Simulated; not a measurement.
Si III, configuration [He] 2s1.75 2p6 3s2 4s0.25 (fractional occupations, a model configuration).

All-electron calculation, scalar-relativistic Kohn-Sham, BP86, spin-polarised, spherical densities, finite nucleus; open shells are filled with parallel spins first; Fermi nuclear charge, rms radius 3.1224 fm. Program: a radial shooting solver on a logarithmic mesh with Libxc functionals.

Energy parts (hartree):
total: -287.72216
kinetic: 288.48625
electron-nucleus: -675.68933
Hartree: 119.51660
exchange-correlation: -20.03569

Orbitals (lengths in bohr, moments of r in powers of bohr; <r^-3> diverges for s and p1/2; r(max) is where P^2 peaks; r(90%) holds 90 % of the orbital's charge):
orbital,occ.,eigenvalue (hartree),r(90%),<r^-3>,r(max)
1s up,1,-66.80425,0.199,-,0.07258
1s down,1,-66.78841,0.199,-,0.07259
2s up,1,-6.16524,0.886,-,0.4526
2s down,0.75,-6.13572,0.887,-,0.4528
2p up,3,-4.55710,0.889,49.33,0.3854
2p down,3,-4.53050,0.890,49.32,0.3853
3s up,1,-1.13215,2.82,-,1.649
3s down,1,-1.12754,2.82,-,1.653
4s up,0.25,-0.40285,6.46,-,4.298

The highest occupied level is 4s up at -10.962 eV. The density falls to 0.001 e/bohr^3 at r = 3.54 bohr. Summed over all electrons, <r^2> = 16.82 bohr^2, which gives a Langevin (diamagnetic) susceptibility term of -13.3 x 10^-6 cm^3/mol. Spin moment in Bohr magnetons: 0.5. The spin density at the nucleus is 16.67 e/bohr^3 (1s 0.24, 2s 16.05, 3s 0.01, 4s 0.38).

Time and hardware: the calculation behind this took 0.15 s on one thread (processor not recorded).
